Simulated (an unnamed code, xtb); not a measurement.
One start, two levels: F3Si (intended: SMILES F[Si](F)F), all coordinates scaled by 0.88.

```xyz
4

F     -0.0969     0.8627    -0.9456
Si     0.1260     0.2757     0.3048
F     -1.0692    -0.3877     0.6011
F      1.0400    -0.7507     0.0397
```
Charge 0, spin multiplicity 2.

With GFN2-xTB as run in xtb the first stationary point (minimum) lies 79.3 kcal/mol below the start; the intended bonds are there; point group C3v.

Problem. What does r2SCAN/def2-TZVP, unrestricted in the unnamed code give from the same start?

Solution. The same connectivity: the first stationary point (minimum) lies 68.0 kcal/mol below the start; the intended bonds are there; point group C3v.
Bonds (Å): F1–Si2 1.583, Si2–F3 1.584, Si2–F4 1.583; angles (°): F1–Si2–F3 107.8, F1–Si2–F4 107.8, F3–Si2–F4 107.8. GFN2-xTB: This xTB method has no spin polarisation; the multiplicity only sets the occupations.
r2SCAN: <S²> = 0.75. Bonds are judged by distance (1.2 times the sum of covalent radii, 1.32 for bridging hydrogen, 1.5 where pieces are held stiffly; atoms across a flat four-ring of two O, N, S or halogen bridges, and doubly bridged s-block atoms, are not joined).
